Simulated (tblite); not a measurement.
Method: GFN2-xTB as coded in tblite; computed harmonic values from a numerical Hessian at the method's own geometry, unscaled. Errors from tens to a few hundred cm⁻¹ against measured bands are possible. Modes of hydrogen on phosphorus and silicon can be 10 to 20 % off. One conformer each. Thermal functions are those of the rigid rotor and harmonic oscillator, without mixing of conformers.

Task: Order these by their zero-point energy, highest first (kJ/mol).
A. `CC[C@H](C)p1[pH]p1[SiH3]`
B. `CC[Si@@H](F)SC`
C. `C#CC[P@H+](P)CC`
D. `FC(F)(F)P(C(=S)[S-])C(F)(F)F`
E. `CCC1=NN([SiH3])CC1`
F. `CC[C@H]1C=C(F)SC1`

Result: E (421.7), A (412.3), C (359.7), F (356.9), B (301.7), D (88.9).

```
                      SMILES  atoms  mass (u)  symmetry number  modes under 300 cm⁻¹  ZPE (kJ/mol)  S translation (J/(mol K))  S rotation  S vibration      S     Cp
          CCC1=NN([SiH3])CC1     20    128.08                1                     7         421.7                      180.1       128.2        216.6  524.9  244.2
    CC[C@H](C)p1[pH]p1[SiH3]     21    182.00                1                    11         412.3                      184.5       135.3        288.2  608.0  281.0
             C#CC[P@H+](P)CC     18    133.03                1                    10         359.7                      180.6       128.8        227.5  536.9  236.9
           CC[C@H]1C=C(F)SC1     17    132.04                1                     5         356.9                      180.5       127.7        161.7  469.9  209.2
              CC[Si@@H](F)SC     15    124.02                1                     9         301.7                      179.7       125.1        193.2  497.9  194.2
FC(F)(F)P(C(=S)[S-])C(F)(F)F     12    244.91                1                    11          88.9                      188.2       138.9        284.6  611.8  235.2
```

Entropies and Cp are for 500 K and 1 bar.

Timing: 3 of the runs behind this (GFN2-xTB harmonic vibrations; inputs of 15 to 21 atoms) took 0.58 to 1 s of wall time each, on one thread of various Arm Neoverse processors. The hosts were shared, so the times are rough.
